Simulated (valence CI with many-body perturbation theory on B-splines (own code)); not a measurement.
**Fl⁷⁴⁺: calculated level list**

Computed by valence CI with perturbative core correlation (CI+MBPT): four valence electrons over a frozen Dirac-Fock core [Kr], radial functions for each j: 7 s, 7 p, 8 d, 6 f, 4 g, 1 h, with the one-electron correlation potential Σ1 (screened to all orders), the two-electron term Σ2, the three-electron term Σ3, Breit, model QED; selected single and double excitations, second order for the rest, scaled by the run's own slope (own B-spline code, finite nucleus).

No measured spectrum was set against this ion. As an estimate, large intervals hold to a few tenths of a per cent, small ones and those within an open d or f shell to about a per cent. The list stops below the first excitations out of the core. Only levels of the ground parity were solved; by the run's estimate the other parity begins above the list, which can be wrong where configurations are misplaced. The start configuration was taken from a lighter ion of the sequence.

Levels 1 to 5 of 5, with energies above the lowest level, (4d3/2^4) J=0. "Leading %" is the weight of the configuration and term that name the level; weights of strongly mixed levels are sums over their largest components and can fall short, so below about 35 % the name and the second component can differ from the true leading terms, or belong to a minority configuration. In the jj column 3d3/2^4 stands for four electrons in 3d with j = 3/2. Lifetimes count E1, E2, E3, M1 and M2 decay at the calculated energies, and are blank where another channel may lead or the interval is too uncertain; long ones can be off by a factor of two.

| No. | Configuration | Term | J | E (cm⁻¹) | Leading % | Second component | Lifetime | Leading jj |
| --- | --- | --- | --- | --- | --- | --- | --- | --- |
| 1 | 4d⁴ | ³P | 0 | 0 | 62 | 21 % 4d⁴ ⁵D |  | 4d3/2^4 (100 %) |
| 2 | 4d⁴ | ⁵D | 1 | 1343000 | 51 | 49 % 4d⁴ ³P | 18.6 ns | 4d3/2^3 4d5/2 (100 %) |
| 3 | 4d⁴ | ¹G | 4 | 1414600 | 28 | 27 % 4d⁴ ³F |  | 4d3/2^3 4d5/2 (100 %) |
| 4 | 4d⁴ | ¹D | 2 | 1439500 | 22 | 21 % 4d⁴ ³D | 6.37 μs | 4d3/2^3 4d5/2 (100 %) |
| 5 | 4d⁴ | ³F | 3 | 1455100 | 33 | 20 % 4d⁴ ³G |  | 4d3/2^3 4d5/2 (100 %) |

The ionisation energy to 4d³ ²D3/2 of the next ion comes out as 5884.4 eV. All 5 levels together are meant to be complete up to 2098300 cm⁻¹.

The run behind this took 41 s of wall time on one thread of Arm Neoverse V1. The host was shared with other jobs, which can slow a run.
